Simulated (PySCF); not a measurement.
Al(H)(OH)2(MeCN) (C2H6AlNO2), SMILES CC#N.[OH][AlH][OH] (of its parts, which are bonded in the computed structure), neutral, multiplicity 1.

The structure is a stationary point at PBE0-D3(BJ)/def2-SVP. The structure was generated by enumeration; whether it is a known compound was not checked. The values are those of a single conformer.

Computed with PySCF with PBE0-D3(BJ)/def2-SVP.

Frequencies are harmonic and unscaled.

| mode | ν (cm⁻¹) | IR (km/mol) | Raman (Å⁴/amu) | depolarisation | moving atoms (share of kinetic energy) |
|---|---|---|---|---|---|
| 1 | 19 | 0.0 | 0.0 | – | H 97 % |
| 2 | 48 | 3.4 | 1.1 | 0.75 | O 58 %, C 18 %, N 11 %, H 11 % |
| 3 | 69 | 2.2 | 1.3 | 0.74 | N 38 %, C 22 %, H 19 %, O 17 % |
| 4 | 99 | 60.8 | 0.7 | 0.73 | H 64 %, O 15 %, N 14 % |
| 5 | 199 | 0.1 | 0.6 | 0.71 | O 39 %, H 21 %, N 19 %, C 18 % |
| 6 | 230 | 11.3 | 0.5 | 0.64 | H 39 %, N 20 %, C 18 %, O 18 % |
| 7 | 258 | 46.6 | 1.1 | 0.74 | H 38 %, O 26 %, Al 20 %, C 11 % |
| 8 | 282 | 59.6 | 1.1 | 0.75 | H 48 %, Al 22 %, O 21 % |
| 9 | 329 | 153.6 | 1.7 | 0.47 | Al 43 %, H 28 %, C 16 %, O 9 % |
| 10 | 419 | 29.2 | 3.9 | 0.74 | C 44 %, N 29 %, H 22 % |
| 11 | 426 | 2.2 | 2.7 | 0.73 | C 45 %, N 35 %, H 18 % |
| 12 | 550 | 166.5 | 4.2 | 0.71 | H 91 % |
| 13 | 612 | 107.1 | 1.3 | 0.25 | H 71 %, O 28 % |
| 14 | 658 | 329.4 | 3.6 | 0.74 | H 79 %, O 11 %, Al 9 % |
| 15 | 708 | 109.9 | 12.7 | 0.50 | H 79 %, O 19 % |
| 16 | 766 | 108.4 | 6.0 | 0.09 | O 51 %, Al 27 %, H 22 % |
| 17 | 884 | 176.7 | 1.6 | 0.57 | Al 50 %, O 41 %, H 9 % |
| 18 | 992 | 6.1 | 11.8 | 0.20 | C 51 %, N 29 %, H 19 % |
| 19 | 1034 | 7.9 | 0.9 | 0.74 | H 65 %, C 35 % |
| 20 | 1034 | 8.7 | 0.6 | 0.72 | H 65 %, C 35 % |
| 21 | 1379 | 4.2 | 19.3 | 0.53 | H 75 %, C 24 % |
| 22 | 1430 | 16.6 | 13.3 | 0.75 | H 97 % |
| 23 | 1430 | 16.5 | 13.2 | 0.75 | H 97 % |
| 24 | 1913 | 230.6 | 113.5 | 0.12 | H 97 % |
| 25 | 2472 | 69.0 | 266.8 | 0.28 | C 61 %, N 39 % |
| 26 | 3076 | 1.7 | 201.3 | 0.02 | H 97 % |
| 27 | 3187 | 5.4 | 74.7 | 0.75 | H 90 %, C 10 % |
| 28 | 3188 | 5.3 | 76.2 | 0.75 | H 90 %, C 10 % |
| 29 | 3974 | 51.8 | 109.5 | 0.27 | H 94 % |
| 30 | 3982 | 64.4 | 121.5 | 0.25 | H 94 % |
